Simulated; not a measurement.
Q: Charge is removed step by step from the 3p (averaged over the sub-levels emptied) level of Md79+, starting from [Ar] 3d4. Code: a radial shooting solver on a logarithmic mesh with Libxc functionals. Model: Dirac Kohn-Sham, PBEsol, spin-unpolarised, spherical densities, point nucleus; open shells are shared between the two j in proportion to 2j + 1. At the starting occupation the eigenvalue is -11850.6 eV. Estimate the energy to remove one whole electron from this level, the eigenvalue at the end, and how far E(n) bends from a straight line.

A: Delta-SCF 11943.4 eV; final eigenvalue -12036.3 eV; the deviation from the straight line is -23.220 eV at 0.5 electron removed, the largest on the grid computed. Slater's transition state (half an electron removed) gives 11943.4 eV. Integrating minus the eigenvalue over the occupation (Janak's theorem) gives 11943.4 eV. The mean slope of the eigenvalue, de/dn, is 186 eV per electron.

Timing: 11 timed runs behind this took 0.06 s of wall time each, on one thread of Arm Neoverse V2. The hosts were shared, so the times are rough.
